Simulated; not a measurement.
The numbers below are computed, except where a source is named.
Pa25+, configuration [Kr] 4d10 4f14 5s2 5p4.

Code: a radial shooting solver on a logarithmic mesh with Libxc functionals. Model: scalar-relativistic Kohn-Sham, LB94 model potential, spin-polarised, spherical densities, finite nucleus; open shells are filled with parallel spins first (spin-orbit coupling, left out, can overturn this in heavy ions); Fermi nuclear charge, rms radius 5.6995 fm.

Energy parts (eV):
part                   energy
kinetic             860224.99
electron-nucleus  -1812122.80
Hartree             230655.47
(The LB94 potential has no energy functional, so no total or exchange-correlation energy is given.)

Orbitals (lengths in bohr, moments of r in powers of bohr):
orbital,occ.,eigenvalue (eV),<r^4>
1s up,1,-113891.6,2.065e-07
1s down,1,-113891.5,2.065e-07
2s up,1,-21758.71,0.00002837
2s down,1,-21758.32,0.00002837
2p up,3,-18269.82,0.00002551
2p down,3,-18269.28,0.00002551
3s up,1,-5952.743,0.0009981
3s down,1,-5952.311,0.0009982
3p up,3,-4980.585,0.001177
3p down,3,-4980.169,0.001177
3d up,5,-4121.121,0.0009046
3d down,5,-4120.782,0.0009046
4s up,1,-1963.558,0.02009
4s down,1,-1963.118,0.02012
4p up,3,-1644.748,0.02737
4p down,3,-1644.519,0.02743
4d up,5,-1318.254,0.03357
4d down,5,-1318.206,0.03364
4f up,7,-971.2645,0.03594
4f down,7,-971.2304,0.03599
5s up,1,-873.7663,0.2830
5s down,1,-873.6402,0.2803
5p up,3,-762.2072,0.4013
5p down,1,-761.3651,0.3974
5d up,0,-639.5417,0.5767
5d down,0,-638.1327,0.5715
6s up,0,-504.2310,2.219
6s down,0,-502.4854,2.228

The highest occupied level is 5p down at -761.37 eV. The electron density at the nucleus is 6.307e+06 e/bohr^3 (large components only). Spin moment in Bohr magnetons: 2. For comparison, the ionisation energy in NIST's Atomic Spectra Database is 760 eV (theoretical). In exact Kohn-Sham theory the highest level is minus the ionisation energy, but local and semilocal functionals leave it too shallow, through self-interaction and a potential that decays too fast; potentials with the right tail come closer. Summed over all electrons, <r^2> = 8.120 bohr^2, which gives a Langevin (diamagnetic) susceptibility term of -6.43 x 10^-6 cm^3/mol.

Timing: the calculation behind this needed 0.28 s on one thread (processor not recorded).
